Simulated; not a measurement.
A nudged elastic band was laid between two geometries of C2H6LiN (10 atoms, charge 0, multiplicity 1).

The calculation used RKS BLYP-D4/def2-SVP.

* movable images: 9
* climbing image: yes
* spring: 5.0 eV/Å²
* optimiser: quadratic models (default)
* start path: through a guess of the saddle point
* force threshold: 0.03 eV/Å
* iteration limit: 60
* end points: relaxed

Initial state:

```xyz
10
Properties=species:S:1:pos:R:3
Li -1.799 -0.996 -1.218
N -0.481 -0.271 -0.329
C 0.115 1.019 -0.615
C 0.188 -0.872 0.809
H -0.375 1.515 -1.486
H 0.046 1.746 0.244
H 1.214 0.963 -0.857
H -0.245 -1.868 1.063
H 0.127 -0.250 1.747
H 1.292 -1.038 0.646
```

Final state:

```xyz
10
Properties=species:S:1:pos:R:3
Li -1.829 -1.266 0.361
N -0.305 -0.374 -0.376
C 0.218 0.982 -0.642
C -0.050 -0.965 1.016
H -0.017 1.305 -1.680
H -0.264 1.700 0.053
H 1.320 1.057 -0.484
H 0.123 -1.014 -1.061
H -0.098 -0.105 1.727
H 0.986 -1.369 1.089
```

Q: What changes between the two ends?

A: Bonds broken: C4–H8. Bonds formed: Li1–C4, N2–H8.

Q: What energy profile does the band end with?

A: The forces met the threshold. The highest image is number 6 of 0 to 10, 2.68 eV above the first end and 2.00 eV above the last; the last end lies 0.69 eV above the first. A vibrational analysis at the climbing image gives one clearly imaginary mode, 1612i cm⁻¹: a first-order saddle point. The orbitals stay closed-shell, which can raise the energy where a bond breaks towards radicals; this wasn't checked here.

```json
{"image": "0", "path coordinate (Å)": "0.00", "energy (eV)": "0.00", "C4–H8 (Å)": "1.12", "Li1–C4 (Å)": "2.84", "N2–H8 (Å)": "2.13"}
{"image": "1", "path coordinate (Å)": "0.42", "energy (eV)": "0.03", "C4–H8 (Å)": "1.12", "Li1–C4 (Å)": "2.64", "N2–H8 (Å)": "2.13"}
{"image": "2", "path coordinate (Å)": "0.84", "energy (eV)": "0.10", "C4–H8 (Å)": "1.13", "Li1–C4 (Å)": "2.42", "N2–H8 (Å)": "2.13"}
{"image": "3", "path coordinate (Å)": "1.26", "energy (eV)": "0.25", "C4–H8 (Å)": "1.13", "Li1–C4 (Å)": "2.26", "N2–H8 (Å)": "2.12"}
{"image": "4", "path coordinate (Å)": "1.68", "energy (eV)": "0.67", "C4–H8 (Å)": "1.12", "Li1–C4 (Å)": "2.12", "N2–H8 (Å)": "1.97"}
{"image": "5", "path coordinate (Å)": "2.10", "energy (eV)": "1.82", "C4–H8 (Å)": "1.13", "Li1–C4 (Å)": "2.10", "N2–H8 (Å)": "1.67"}
{"image": "6", "path coordinate (Å)": "2.52", "energy (eV)": "2.68", "C4–H8 (Å)": "1.29", "Li1–C4 (Å)": "2.10", "N2–H8 (Å)": "1.31"}
{"image": "7", "path coordinate (Å)": "2.96", "energy (eV)": "1.75", "C4–H8 (Å)": "1.63", "Li1–C4 (Å)": "2.08", "N2–H8 (Å)": "1.06"}
{"image": "8", "path coordinate (Å)": "3.40", "energy (eV)": "0.91", "C4–H8 (Å)": "1.93", "Li1–C4 (Å)": "1.98", "N2–H8 (Å)": "1.03"}
{"image": "9", "path coordinate (Å)": "3.84", "energy (eV)": "0.71", "C4–H8 (Å)": "2.07", "Li1–C4 (Å)": "1.92", "N2–H8 (Å)": "1.03"}
{"image": "10", "path coordinate (Å)": "4.28", "energy (eV)": "0.69", "C4–H8 (Å)": "2.09", "Li1–C4 (Å)": "1.92", "N2–H8 (Å)": "1.03"}
```

Q: What is the geometry of the highest image?

A: 
```xyz
10
Properties=species:S:1:pos:R:3:forces:R:3
Li -1.785 -1.345 -0.020 0.00 0.00 0.00
N -0.472 -0.182 -0.366 0.00 -0.01 0.01
C 0.253 1.019 -0.742 0.01 0.00 0.00
C 0.022 -0.879 0.946 -0.01 0.01 0.00
H -0.147 1.447 -1.688 0.00 0.00 0.00
H 0.166 1.801 0.056 0.00 0.00 0.00
H 1.348 0.846 -0.891 0.00 0.00 0.00
H -0.036 -1.412 -0.230 0.00 0.00 0.00
H -0.397 -0.468 1.901 0.00 0.00 0.00
H 1.131 -0.877 1.037 0.00 0.00 0.00
```

Q: What are the harmonic wavenumbers there?

A: 1612i, 212, 251, 299, 383, 484, 637, 744, 955, 1025, 1062, 1094, 1152, 1326, 1379, 1411, 1426, 1506, 2003, 2831, 2844, 2883, 2944, 2963 cm⁻¹.

Run time: 2.4 min on 2 threads of Arm Neoverse V1, on a shared host, peak memory 0.12 GiB.
